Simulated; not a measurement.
`CB1B[SiH2]1` + `C=C(N)O` → `C=C(O)NC` + `B1B[SiH2]1`  (substitution at a C–B bond)

Program: an electronic-structure code. Geometries: PBE0-D4/def2-TZVP. ΔE: electronic, gas phase. CCSD(T)/CBS adds triple-zeta CCSD(T) − MP2 to the extrapolated MP2 energy (def2 sets, frozen cores). DFT in def2-TZVPP. B3LYP here is the variant with VWN-RPA as its local correlation; programs differ in this. HSE06 is defined as in plane-wave codes. One conformer a species, not always the lowest.

```tsv
level	ΔE (kJ/mol)	difference from CCSD(T)/CBS
B3LYP-D4	81.6	9.3
r2SCANh-D4	80.9	8.6
r2SCAN0-D4	79.6	7.3
HSE06-D4	78.4	6.1
BHLYP-D4	81.5	9.2
ωB97M-V	75.4	3.1
LC-ωPBE	74.4	2.1
MP2/def2-SVP	70.3	-2.0
CCSD/def2-SVP	70.6	-1.7
MP2/def2-TZVPP	72.6	0.3
SCS-MP2/def2-TZVPP	71.5	-0.8
CCSD/def2-TZVPP	75.1	2.8
CCSD(T)/def2-TZVPP	74.0	1.7
HF/def2-QZVPP	83.6	11.3
HF/CBS(def2)	83.5	11.2
CCSD/CBS(def2)	73.4	1.1
CCSD(T)/CBS	72.3	0
```

Largest T1 diagnostic among the species: 0.015.

Leaving LDA and LC-ωPBE aside and taking each functional with its dispersion term where it has one, the values, not all of them listed here, spread over 16.2 kJ/mol, from ωB97X-V to B97M-V. LDA lies −7.0 kJ/mol from PBE without D4. In def2-TZVPP, CCSD(T) changes the Hartree–Fock value by −10.0 kJ/mol (the triples alone add −1.1 kJ/mol) and MP2 changes it by −11.4 kJ/mol.

CCSD(T)/CBS has its own doubt, a few kJ/mol and more with outer-core shells, so smaller differences from it don't rank the levels.

Wall times of runs on species here (7 to 12 atoms): LC-wPBE/def2-TZVPP single point (4 runs), 1.4 to 3.7 s each; B3LYP-D4/def2-TZVPP single point (4 runs), 2.1 to 6.5 s each; wB97M-V/def2-TZVPP single point (4 runs), 6 to 16 s each; PBE0-D4/def2-TZVP vibrational analysis (4 runs), 36 s to 3.7 min each. They ran on 2 to 4 threads of Arm Neoverse N1 or Arm Neoverse V2. The hosts were shared with other jobs. The program was a development build.
